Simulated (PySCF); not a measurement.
Method: TPSSh-D3(BJ)/def2-TZVP // PBE-D3(BJ)/def2-SVP in PySCF. Gas-phase values, no solvent. One relaxed conformer stands for a flexible species; it need not be the lowest. 

Reference species: [Hf(NH2)4] (neutral, multiplicity 1).

```
Property                               Result
-------------------------------------  ------
charge on the central atom (Mulliken)  1.42 e
coordination number                         4
```

Changed species: [Hf(N(CH3)2)4] (4 of 4 NH2 replaced by N(CH3)2; the reference has 0 of 4 NH2 replaced by N(CH3)2).

Problem. What does the change do to the charge on the central atom (Mulliken) and coordination number?

Solution. the charge on the central atom (Mulliken) falls by 0.47 e, to 0.95 e; the coordination number goes up by 4, to 8.
